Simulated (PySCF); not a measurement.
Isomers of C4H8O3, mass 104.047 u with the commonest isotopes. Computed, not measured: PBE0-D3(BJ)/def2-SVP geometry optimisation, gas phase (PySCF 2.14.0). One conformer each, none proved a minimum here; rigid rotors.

Question: Order these by rotational constant B, largest first.
A. `[CH3:1][CH2:2][O:3][C:4](=[O:5])[O:6][CH3:7]` with C1–C2–O3–C4 -81°, C2–O3–C4–O5 -3°, O3–C4–O6–C7 180°
B. `[CH3:1][O:2][CH2:3][CH2:4][C:5](=[O:6])[OH:7]` with C1–O2–C3–C4 180°, O2–C3–C4–C5 -179°, C3–C4–C5–O6 -4°, C4–C5–O7–H 179°
C. `[CH3:1][CH2:2][O:3][CH2:4][C:5](=[O:6])[OH:7]` with C1–C2–O3–C4 177°, C2–O3–C4–C5 -76°, O3–C4–C5–O6 169°, C4–C5–O7–H -179°

Answer: A (1515 MHz), C (1425 MHz), B (1122 MHz).

Question: Order these by out-of-plane moment Σ m c² = (Ia + Ib − Ic)/2, smallest first.
A. `[CH3:1][O:2][CH2:3][CH2:4][C:5](=[O:6])[OH:7]` with C1–O2–C3–C4 180°, O2–C3–C4–C5 -179°, C3–C4–C5–O6 -4°, C4–C5–O7–H 179° (3-methoxypropanoic acid)
B. `[CH3:1][CH2:2][O:3][C:4](=[O:5])[O:6][CH3:7]` with C1–C2–O3–C4 -81°, C2–O3–C4–O5 -3°, O3–C4–O6–C7 180° (ethyl methyl carbonate)
C. `[CH3:1][CH2:2][O:3][CH2:4][C:5](=[O:6])[OH:7]` with C1–C2–O3–C4 177°, C2–O3–C4–C5 -76°, O3–C4–C5–O6 169°, C4–C5–O7–H -179° (ethoxyacetic acid)

Answer: A (4.82 u·Å²), C (20.53 u·Å²), B (21.92 u·Å²).

Question: Order these by radius of gyration √(Σ m r²/M), largest first.
A. `[CH3:1][CH2:2][O:3][CH2:4][C:5](=[O:6])[OH:7]` with C1–C2–O3–C4 177°, C2–O3–C4–C5 -76°, O3–C4–C5–O6 169°, C4–C5–O7–H -179°
B. `[CH3:1][CH2:2][O:3][C:4](=[O:5])[O:6][CH3:7]` with C1–C2–O3–C4 -81°, C2–O3–C4–O5 -3°, O3–C4–O6–C7 180°
C. `[CH3:1][O:2][CH2:3][CH2:4][C:5](=[O:6])[OH:7]` with C1–O2–C3–C4 180°, O2–C3–C4–C5 -179°, C3–C4–C5–O6 -4°, C4–C5–O7–H 179° (3-methoxypropanoic acid)

Answer: C (2.200 Å), A (1.995 Å), B (1.917 Å).

```csv
SMILES,point group,Ia (u·Å²),Ib (u·Å²),Ic (u·Å²),κ,μa (D),μb (D),μc (D)
COCCC(=O)O,near Cs,58.18,450.36,498.90,-0.97,0.01,0.38,0.03
CCOCC(=O)O,C1,79.66,354.77,393.38,-0.94,1.08,0.82,0.48
CCOC(=O)OC,C1,70.55,333.58,360.28,-0.96,0.10,0.22,0.24
```

Run times: 3 timed runs behind this (PBE0-D3(BJ)/def2-SVP geometry optimisation; inputs of 15 atoms) took 63 s to 2 min of wall time each, on one thread (processor not recorded).
